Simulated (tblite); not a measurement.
Parent: `[CH3:1][CH2:2][NH:3][C:4](=[O:5])[SiH2:6][NH2:7]` with C1–C2–N3–C4 -118°, C2–N3–C4–O5 -2°, N3–C4–Si6–N7 -28°, C4–Si6–N7–H -57° and 169°, C3H10N2OSi.

The geometries are computed with GFN2-xTB (gas phase). One conformer each, not checked by frequencies here.

```json
{"coordinate of the parent": "C1–C2", "value": "1.525 Å"}
{"coordinate of the parent": "C2–N3", "value": "1.446 Å"}
{"coordinate of the parent": "N3–C4", "value": "1.351 Å"}
{"coordinate of the parent": "C4=O5", "value": "1.221 Å"}
{"coordinate of the parent": "C4–Si6", "value": "1.916 Å"}
{"coordinate of the parent": "Si6–N7", "value": "1.732 Å"}
{"coordinate of the parent": "C1–C2–N3", "value": "111.7°"}
{"coordinate of the parent": "C2–N3–C4", "value": "123.9°"}
{"coordinate of the parent": "N3–C4–O5", "value": "122.2°"}
{"coordinate of the parent": "N3–C4–Si6", "value": "116.1°"}
{"coordinate of the parent": "O5–C4–Si6", "value": "121.7°"}
{"coordinate of the parent": "C4–Si6–N7", "value": "104.6°"}
```

**Question.** How does the shared frame change in `[CH3:1][CH2:2][NH:3][C:4](=[O:5])[SiH2:6][NH:7][CH3:8]` with C1–C2–N3–C4 112°, C2–N3–C4–O5 4°, N3–C4–Si6–N7 35°, C4–Si6–N7–C8 56°, C4H12N2OSi? Atoms pair as C1 = C1, C2 = C2, N3 = N3, C4 = C4, O5 = O5, Si6 = Si6, N7 = N7 (parent first).

**Answer.** 
| parent | relative | value in the relative | change |
| --- | --- | --- | --- |
| C1–C2 | C1–C2 | 1.526 Å | +0.001 |
| C2–N3 | C2–N3 | 1.446 Å | 0.000 |
| N3–C4 | N3–C4 | 1.352 Å | +0.001 |
| C4=O5 | C4=O5 | 1.220 Å | -0.001 |
| C4–Si6 | C4–Si6 | 1.919 Å | +0.003 |
| Si6–N7 | Si6–N7 | 1.729 Å | -0.003 |
| C1–C2–N3 | C1–C2–N3 | 111.7° | 0.0 |
| C2–N3–C4 | C2–N3–C4 | 124.0° | +0.1 |
| N3–C4–O5 | N3–C4–O5 | 122.2° | 0.0 |
| N3–C4–Si6 | N3–C4–Si6 | 115.6° | -0.5 |
| O5–C4–Si6 | O5–C4–Si6 | 122.2° | +0.5 |
| C4–Si6–N7 | C4–Si6–N7 | 104.5° | -0.1 |

No shared bond changes by more than 0.004 Å. Bonds of the relative outside the shared frame: N7–C8 1.449 Å. Point group C1 → C1.

**Question.** How does the shared frame change in `[CH2:1]=[CH:2][NH:3][C:4](=[O:5])[SiH2:6][NH2:7]` with C1–C2–N3–C4 180°, C2–N3–C4–O5 0°, N3–C4–Si6–N7 -27°, C4–Si6–N7–H -57° and 169°, C3H8N2OSi? Atoms pair as C1 = C1, C2 = C2, N3 = N3, C4 = C4, O5 = O5, Si6 = Si6, N7 = N7 (parent first).

**Answer.** 
```
   parent   relative  value in the relative  change
    C1–C2      C1=C2                1.325 Å  -0.200
    C2–N3      C2–N3                1.383 Å  -0.063
    N3–C4      N3–C4                1.366 Å  +0.015
    C4=O5      C4=O5                1.217 Å  -0.004
   C4–Si6     C4–Si6                1.916 Å   0.000
   Si6–N7     Si6–N7                1.731 Å  -0.001
 C1–C2–N3   C1–C2–N3                 124.0°   +12.3
 C2–N3–C4   C2–N3–C4                 124.5°    +0.6
 N3–C4–O5   N3–C4–O5                 122.0°    -0.2
N3–C4–Si6  N3–C4–Si6                 115.7°    -0.4
O5–C4–Si6  O5–C4–Si6                 122.3°    +0.6
C4–Si6–N7  C4–Si6–N7                 104.0°    -0.6
```

Of the parent's bonds, C1–C2 changes most (-0.200 Å). Point group C1 → C1.

**Question.** How does the shared frame change in `[CH3:1][CH2:2][NH:3][C:4](=[O:5])[Si@H:6]([NH2:7])[O:8][CH3:9]` with C1–C2–N3–C4 -118°, C2–N3–C4–O5 -1°, N3–C4–Si6–N7 120°, C4–Si6–N7–H 39° and 175°, C4–Si6–O8–C9 175°, C4H12N2O2Si? Atoms pair as C1 = C1, C2 = C2, N3 = N3, C4 = C4, O5 = O5, Si6 = Si6, N7 = N7 (parent first).

**Answer.** 
| parent | relative | value in the relative | change |
| --- | --- | --- | --- |
| C1–C2 | C1–C2 | 1.525 Å | 0.000 |
| C2–N3 | C2–N3 | 1.445 Å | -0.001 |
| N3–C4 | N3–C4 | 1.346 Å | -0.005 |
| C4=O5 | C4=O5 | 1.222 Å | +0.001 |
| C4–Si6 | C4–Si6 | 1.903 Å | -0.013 |
| Si6–N7 | Si6–N7 | 1.725 Å | -0.007 |
| C1–C2–N3 | C1–C2–N3 | 111.7° | 0.0 |
| C2–N3–C4 | C2–N3–C4 | 124.0° | +0.1 |
| N3–C4–O5 | N3–C4–O5 | 122.6° | +0.4 |
| N3–C4–Si6 | N3–C4–Si6 | 117.6° | +1.5 |
| O5–C4–Si6 | O5–C4–Si6 | 119.8° | -1.9 |
| C4–Si6–N7 | C4–Si6–N7 | 105.3° | +0.7 |

Of the parent's bonds, C4–Si6 changes most (-0.013 Å). Bonds of the relative outside the shared frame: Si6–O8 1.629, O8–C9 1.397 Å. Point group C1 → C1.

**Question.** How does the shared frame change in `[CH3:1][SiH2:2][NH:3][C:4](=[O:5])[SiH2:6][NH2:7]` with C1–Si2–N3–C4 68°, Si2–N3–C4–O5 -1°, N3–C4–Si6–N7 -165°, C4–Si6–N7–H -20° and -167°, C2H10N2OSi2? Atoms pair as N3 = N3, C4 = C4, O5 = O5, Si6 = Si6, N7 = N7 (parent first).

**Answer.** 
```
   parent   relative  value in the relative  change
    N3–C4      N3–C4                1.348 Å  -0.003
    C4=O5      C4=O5                1.224 Å  +0.003
   C4–Si6     C4–Si6                1.908 Å  -0.008
   Si6–N7     Si6–N7                1.708 Å  -0.024
 N3–C4–O5   N3–C4–O5                 118.2°    -4.0
N3–C4–Si6  N3–C4–Si6                 120.1°    +4.0
O5–C4–Si6  O5–C4–Si6                 121.7°     0.0
C4–Si6–N7  C4–Si6–N7                 102.7°    -1.9
```

Of the parent's bonds, Si6–N7 changes most (-0.024 Å). Bonds of the relative outside the shared frame: C1–Si2 1.895, Si2–N3 1.763 Å. Point group C1 → C1.

Run times: 5 timed runs behind this (GFN2-xTB geometry optimisation; inputs of 15 to 21 atoms) took 1.3 to 5.7 s of wall time each (median 2.4 s), on one thread of Arm Neoverse N1 or Intel Xeon at 2.5 GHz. The hosts were shared with other jobs, which can slow a run.
